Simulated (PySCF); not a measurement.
C2H4N2OSi, SMILES O[SiH]1N=CC=N1. Heavy atoms are numbered as in [OH:1][SiH:2]1[N:3]=[CH:4][CH:5]=[N:6]1. Hydrogens are named by the atom that carries them.

Coordinates come from a B3LYP-D3(BJ)/def2-SVP optimisation. The structure was generated by enumeration, and PubChem lists no compound with its InChIKey, so it may never have been made. One conformer was computed; it need not be the lowest.

All values below come from PySCF with M06-2X/def2-TZVP.

ESP charges are fitted to the potential on shells at 1.4 to 2.0 van der Waals radii. Atomic charges (e), one atom of each kind:

```csv
atom,ESP fit,meta-Löwdin,Löwdin
O1 (OH),-0.76,-0.75,-0.11
Si2 (SiH),1.11,1.20,0.15
N3,-0.64,-0.49,0.00
C4 (CH),?,0.02,-0.24
H on O1,0.48,0.36,0.19
H on Si2,?,-0.10,-0.02
H on C4,?,0.12,0.13
```

Q: What belongs in the gaps? (An estimate is asked for; the answer gives what the named calculation found.)

A: 
- C4 (CH), ESP fit: 0.20
- H on Si2, ESP fit: -0.11
- H on C4, ESP fit: 0.08

Computed Mayer and Wiberg (Löwdin basis) orders of the bonds:
```json
[
 {"bond": "O1–Si2", "Mayer": "1.21", "Wiberg": "1.69"},
 {"bond": "Si2–N3", "Mayer": "0.97", "Wiberg": "1.14"},
 {"bond": "N3–C4", "Mayer": "1.92", "Wiberg": "2.34"},
 {"bond": "C4–C5", "Mayer": "0.94", "Wiberg": "1.17"},
 {"bond": "Si2–N6", "Mayer": "0.97", "Wiberg": "1.14"},
 {"bond": "C5–N6", "Mayer": "1.92", "Wiberg": "2.34"}
]
```
